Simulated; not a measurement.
Reactions of CH$_{3}$ClFGaO, SMILES `O[CH2][Ga]([F])[Cl]`.

Gas-phase electronic energies from the program, PBE0-D4/def2-TZVP geometries. CBS: MP2 limit from def2 TZ/QZ plus the TZ coupled-cluster correction, frozen cores. This one scheme is used for every species, atoms too. Functionals use def2-TZVPP. No spin–orbit coupling; open shells (•) take unrestricted orbitals. Spin–orbit coupling would lower the free atoms: a little for C, Cl, F, O; clearly for Ga. Bonds to Ga are less sure, by a few kJ/mol each and by 10 to 20 or more in all where they break to atoms, as the def2 sets lack core-valence functions. Scalar relativity is left out up to krypton. One conformer a species, not always the lowest.

```json
{"reaction": "`O[CH2][Ga]([F])[Cl]` + `C[SiH](C)C` → `C[Si](C)(C)[CH2][Ga]([F])[Cl]` + H₂O", "ωB97X-V (kJ/mol)": "-130"}
{"reaction": "`O[CH2][Ga]([F])[Cl]` + `[SiH3]S` → `OCS[SiH3]` + `[F][GaH][Cl]`", "ωB97X-V (kJ/mol)": "18"}
{"reaction": "`O[CH2][Ga]([F])[Cl]` → C• + Cl• + F• + Ga• + 3 H• + O•", "ωB97X-V (kJ/mol)": "2791"}
{"reaction": "`O[CH2][Ga]([F])[Cl]` + H–F → `[F][Ga]([F])[Cl]` + CH₃OH", "ωB97X-V (kJ/mol)": "-88"}
{"reaction": "`O[CH2][Ga]([F])[Cl]` → `[CH2]` (triplet) + `[OH][Ga]([F])[Cl]`", "ωB97X-V (kJ/mol)": "327"}
{"reaction": "`O[CH2][Ga]([F])[Cl]` + NH₃ → `[NH2][Ga]([F])[Cl]` + CH₃OH", "ωB97X-V (kJ/mol)": "-56"}
{"reaction": "`O[CH2][Ga]([F])[Cl]` + `N[SiH2]C=O` → `N[SiH](C=O)CO` + `[F][GaH][Cl]`", "ωB97X-V (kJ/mol)": "-9"}
{"reaction": "`O[CH2][Ga]([F])[Cl]` + `O=C/C=C\\O` → `[F][Ga-]1([Cl])[O]C=CC=[O+]1` + CH₃OH", "ωB97X-V (kJ/mol)": "-182"}
{"reaction": "`O[CH2][Ga]([F])[Cl]` → `[CH2]O`• + `[F][Ga][Cl]`•", "ωB97X-V (kJ/mol)": "284"}
{"reaction": "`O[CH2][Ga]([F])[Cl]` + H₂ → `[F][GaH][Cl]` + CH₃OH", "ωB97X-V (kJ/mol)": "-43"}
```

(1) Give the CCSD(T)/CBS values in the same order. (Best estimate.)

Largest T1 diagnostic: 0.018, for `O=C/C=C\O`.

## Answers

(1) The program gave: -148, 22, 2795, -76, 313, -57, -6, -180, 297, -38 kJ/mol.

Wall times of runs on species here (2 to 19 atoms): PBE0-D4/def2-TZVPP single point (21 runs), 0.05 to 10 s each on 2 to 4 threads, plus one NVIDIA H100 GPU for 3 of the runs; PBE0-D4/def2-TZVP vibrational analysis (19 runs), 0.15 s to 4.5 min each on 2 to 4 threads, plus one NVIDIA H100 GPU for one of the runs. They ran on various AMD EPYC, Arm Neoverse and Intel Xeon processors (where recorded). Some hosts and some GPUs were shared, and the program was a development build.
